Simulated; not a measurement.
All-electron atom: neutral berkelium in [Rn] 5f9 7s2. Method: scalar-relativistic Kohn-Sham, r2SCAN, spin-polarised, spherical densities, finite nucleus; open shells are filled with parallel spins first (spin-orbit coupling, left out, can overturn this in heavy ions); meta-GGA in the generalised Kohn-Sham scheme; Fermi nuclear charge, rms radius 5.82 fm (estimated from 0.836 A^(1/3) + 0.57 fm); hard spherical wall at 20 bohr; computed with a radial shooting solver on a logarithmic mesh with Libxc functionals.

Local quantities along the radius. ELF = 1/(1 + alpha^2) is the electron localisation function; alpha = (tau - tau_W)/tau_unif compares the Pauli kinetic energy density with that of the uniform gas (summed over spins); r v_xc is r times the local exchange-correlation potential of spin up (hartree bohr, multiplicative part alone). tau is taken from the large components.

r (bohr),ELF,alpha,r v_xc
0.001008,1.000,0.02033,-0.1956
0.00141,0.999,0.02490,-0.2358
0.001957,0.999,0.03212,-0.2850
0.002739,0.998,0.04499,-0.3459
0.003832,0.995,0.06974,-0.4168
0.00532,0.986,0.1212,-0.4945
0.007445,0.942,0.2486,-0.5834
0.01042,0.750,0.5766,-0.6289
0.01446,0.416,1.185,-0.5581
0.02024,0.363,1.326,-0.6941
0.02809,0.620,0.7836,-0.9122
0.03931,0.744,0.5859,-1.066
0.05501,0.506,0.9881,-1.040
0.07636,0.376,1.288,-1.055
0.1069,0.679,0.6871,-1.495
0.1495,0.522,0.9575,-1.399
0.2076,0.374,1.295,-1.422
0.2905,0.714,0.6323,-1.876
0.4032,0.433,1.144,-1.452
0.5642,0.459,1.085,-1.550
0.7896,0.603,0.8111,-1.692
1.096,0.430,1.152,-1.532
1.534,0.533,0.9355,-1.424
2.129,0.362,1.326,-1.049
2.979,0.129,2.603,-0.7711
4.169,0.508,0.9847,-0.8597
5.788,0.878,0.3734,-0.6479
8.099,0.788,0.5179,-0.2624
11.33,0.054,4.182,2.017

On this mesh the ELF has minima near r = 0.017, 0.065, 0.18, 0.48, 1.1, 3.0 bohr, which separate the shells, and maxima near 0.039 (0.74), 0.13 (0.69), 0.29 (0.71), 0.67 (0.63), 1.5 (0.53), 6.8 (0.88).

The run behind this took 0.48 s (wall time) on one thread (processor not recorded).
